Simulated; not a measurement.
A set of 12 reactions (substitution), with CCSD(T)/CBS values in kJ/mol:

| reaction | ΔE |
| --- | --- |
| `BC(=C)Br` + CH₃OH → `C=C(Br)OC` + BH₃ | 85.8 |
| `BCOC(F)F` + HCl → `FC(F)Cl` + `BCO` | 41.2 |
| `N#CC[SiH3]` + `[SH][GaH2]` → `[SiH3]C[S][GaH2]` + `C#N` | 46.7 |
| `CC(C)C=N` + `O[SiH3]` → `CC(C)O[SiH3]` + `C=N` | 54.6 |
| `C[CH](O)[GaH2]` + `F[Si](F)(F)S` → `CS[Si](F)(F)F` + `O[CH2][GaH2]` | 26.8 |
| `OC(O)N[SiH3]` + HCl → `OC(O)Cl` + `N[SiH3]` | 16.2 |
| `[SiH3]C1O[SiH2]O1` + HCl → `ClC1O[SiH2]O1` + SiH₄ | 16.1 |
| `NCC(F)F` + `O=CO` → `NCOC=O` + `FCF` | 41.3 |
| `CBCC` + HBr → `CBCBr` + CH₄ | -12.8 |
| `N[SiH2]C[SiH](N)F` + `[SiH3]S` → `N[SiH2]CS[SiH3]` + `N[SiH2]F` | 77.1 |
| `C[Te]C(C)=N` + `CB(O)[SeH]` → `COB(C)[SeH]` + `C[Te]C=N` | 75.4 |
| `[OH][AlH][CH]=S` + `O[SiH2]O` → `O[SiH2]OC=S` + `[OH][AlH2]` | 46.6 |

Calculated with an electronic-structure code (gas phase, PBE0-D4/def2-TZVP geometries, no zero-point term in ΔE). CBS: MP2 limit from def2 TZ/QZ plus the TZ coupled-cluster correction, frozen cores. This one scheme is used for every species. DFT in def2-TZVPP. B3LYP here is the variant with VWN-RPA as its local correlation; programs differ in this. def2 core potentials past Kr. For Br, Ga, Se, Te outer-core shells are correlated without core-valence functions, which leaves a few kJ/mol of doubt a bond. Scalar relativity is left out up to krypton. One conformer a species, not always the lowest. Close contacts that the SMILES don't draw, and that count in the energies: O···B 1.68 Å in `BCO`; Ga···O 2.32 Å in `C[CH](O)[GaH2]`; Br···B 2.47 Å in `CBCBr`.

Problem. Give the mean, mean absolute and largest difference (level minus CCSD(T)/CBS, kJ/mol) for: PBE-D4, r2SCAN-D4, PBE0-D4, B3LYP-D4, ωB97M-V, B2PLYP, PBE, B3LYP, SCS-MP2/def2-TZVPP, CCSD/def2-TZVPP, HF/def2-QZVPP, MP2/def2-QZVPP, SCS-MP2/def2-QZVPP, MP2/CBS(def2). (An estimate is asked.)

Solution. The program gave:
```json
{"level": "PBE-D4", "mean": "-5.1", "mean absolute": "6.3", "largest": "-21.6"}
{"level": "r2SCAN-D4", "mean": "-2.6", "mean absolute": "6.1", "largest": "-19.9"}
{"level": "PBE0-D4", "mean": "-2.0", "mean absolute": "4.8", "largest": "-16.8"}
{"level": "B3LYP-D4", "mean": "-4.1", "mean absolute": "5.8", "largest": "-18.2"}
{"level": "ωB97M-V", "mean": "-1.4", "mean absolute": "4.0", "largest": "-10.2"}
{"level": "B2PLYP", "mean": "-2.8", "mean absolute": "4.7", "largest": "-12.9"}
{"level": "PBE", "mean": "-5.2", "mean absolute": "7.4", "largest": "-21.1"}
{"level": "B3LYP", "mean": "-4.1", "mean absolute": "7.5", "largest": "-17.7"}
{"level": "SCS-MP2/def2-TZVPP", "mean": "-2.0", "mean absolute": "3.0", "largest": "-5.9"}
{"level": "CCSD/def2-TZVPP", "mean": "1.2", "mean absolute": "3.7", "largest": "8.6"}
{"level": "HF/def2-QZVPP", "mean": "-0.6", "mean absolute": "13.7", "largest": "41.2"}
{"level": "MP2/def2-QZVPP", "mean": "-0.3", "mean absolute": "2.8", "largest": "7.0"}
{"level": "SCS-MP2/def2-QZVPP", "mean": "-1.7", "mean absolute": "2.3", "largest": "-5.0"}
{"level": "MP2/CBS(def2)", "mean": "-0.2", "mean absolute": "3.0", "largest": "7.8"}
```

The largest T1 diagnostic in the set is 0.016, for `O=CO` (customary mark 0.02).

CCSD(T)/CBS is a level of theory with its own doubt, and the functionals carry their triple-zeta basis error, so these figures describe this set and don't rank the functionals.

Wall-clock times of runs on species here (2 to 15 atoms): PBE-D4/def2-TZVPP single point (46 runs), 0.25 to 15 s each on 2 to 4 threads, plus one NVIDIA H100 GPU for 2 of the runs; B3LYP-D4/def2-TZVPP single point (46 runs), 0.25 to 29 s each on 2 to 4 threads, plus one NVIDIA H100 GPU for 2 of the runs; B97M-V/def2-TZVPP single point (35 runs), 0.7 to 14 s each on 2 to 4 threads; CCSD(T)/def2-QZVPP single point (12 runs), 0.95 s to 8 min each on 2 to 4 threads; PBE0-D4/def2-TZVP relaxation (46 runs), 0.65 s to 2.2 min each on 2 to 4 threads, plus one NVIDIA H100 GPU for 4 of the runs; PBE0-D4/def2-TZVP vibrational analysis (34 runs), 1.5 s to 4.1 min each on 2 to 4 threads, plus one NVIDIA H100 GPU for one of the runs. They ran on various AMD EPYC, Arm Neoverse and Intel Xeon processors (where recorded). Some hosts and some GPUs were shared, so the times are rough. The program was a development build.
